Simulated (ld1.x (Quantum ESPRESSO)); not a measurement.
# Pseudopotential generation for Pa: TM, LDA (PZ), scalar-relativistic.

| Item | Value |
| --- | --- |
| Element | protactinium |
| Generator | ld1.x (Quantum ESPRESSO) 7.5 |
| Type | norm-conserving Troullier–Martins (Kleinman–Bylander form) |
| Functional | LDA (PZ) |
| Relativity | scalar-relativistic |
| Frozen core | [Xe] 4f14 5d10 |
| Valence charge | 13 |
| Reference configuration | 5f1.5 6s2 6p6 6d1.5 7s2 7p0 |
| Partial waves | 6s (bound): rc 2.55 bohr; 6p (bound): rc 2.15 bohr; 6d (bound): rc 2.65 bohr; 5f (bound): rc 1.25 bohr |
| Local potential | all-electron potential smoothed inside 1.30 bohr (lloc = -1) |
| Core correction | none |

Occupied shells without a wave of their own: 7s. They enter only through the test configuration that unscreens the potential.

All-electron outer shells of the reference configuration (LDA (PZ), scalar-relativistic, ld1.x):

```json
{"shell": "5p", "level (eV)": "-198.99", "outermost node (bohr)": "0.41", "outermost maximum (bohr)": "0.71"}
{"shell": "5d", "level (eV)": "-95.14", "outermost node (bohr)": "0.43", "outermost maximum (bohr)": "0.82"}
{"shell": "6s", "level (eV)": "-47.22", "outermost node (bohr)": "0.80", "outermost maximum (bohr)": "1.37"}
{"shell": "6p", "level (eV)": "-23.51", "outermost node (bohr)": "0.90", "outermost maximum (bohr)": "1.65"}
{"shell": "7s", "level (eV)": "-4.50", "outermost node (bohr)": "1.78", "outermost maximum (bohr)": "3.45"}
{"shell": "5f", "level (eV)": "-3.85", "outermost node (bohr)": "0.45", "outermost maximum (bohr)": "1.11"}
{"shell": "6d", "level (eV)": "-2.87", "outermost node (bohr)": "1.10", "outermost maximum (bohr)": "2.43"}
{"shell": "7p", "level (eV)": "-1.29", "outermost node (bohr)": "2.24", "outermost maximum (bohr)": "4.90"}
```

Problem. Is a potential produced?

Solution. No. ld1.x (Quantum ESPRESSO) 7.5 stopped with "run_pseudo: Errors in PS-KS equation": the pseudo-atom solver did not find the valence states with the expected number of nodes, which is the usual sign of a ghost state. Before that it printed "Warning: n=2, l=0 expected 1 nodes, found 2".

Cost: the run behind this lasted 1.3 s of wall time on one thread (processor not recorded).
